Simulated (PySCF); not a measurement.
A series of related compounds: C(SnH3)4; Si(SnH3)4; Sn(SnH3)4.

PySCF 2.14 calculation with PBE0-D3(BJ)/def2-SVP structure and KT2/pcSseg-1 (def2-TZVP on Sn) with gauge-including orbitals; scalar relativity only through the core potential, one computed conformer, isolated molecule, fast rotation and ring inversion assumed for equivalent nuclei.

Scale: TMS for $^{1}$H (reference shieldings calculated alike).

Question: How does the $^{1}$H shift change along the series?

Answer: 
```json
{"compound": "C(SnH3)4", "change": "base", "δ (ppm)": "5.01", "HOMO–LUMO gap (eV)": "4.94"}
{"compound": "Si(SnH3)4", "change": "base", "δ (ppm)": "4.69", "HOMO–LUMO gap (eV)": "4.95"}
{"compound": "Sn(SnH3)4", "change": "base", "δ (ppm)": "4.80", "HOMO–LUMO gap (eV)": "4.28"}
```

Sn is described by an effective core potential, so it has no shielding of its own here; spin–orbit effects on the atoms bonded to it, which can be large, are absent, and the values of these neighbours are rough.

Timing: 3 timed runs behind this (KT2/pcSseg-1 Sn:def2-TZVP NMR shielding; inputs of 17 atoms) needed 4 to 5.6 min of wall time each, on one thread of AMD EPYC or Intel Xeon at 2.5 GHz. The hosts were shared, so the times are rough.
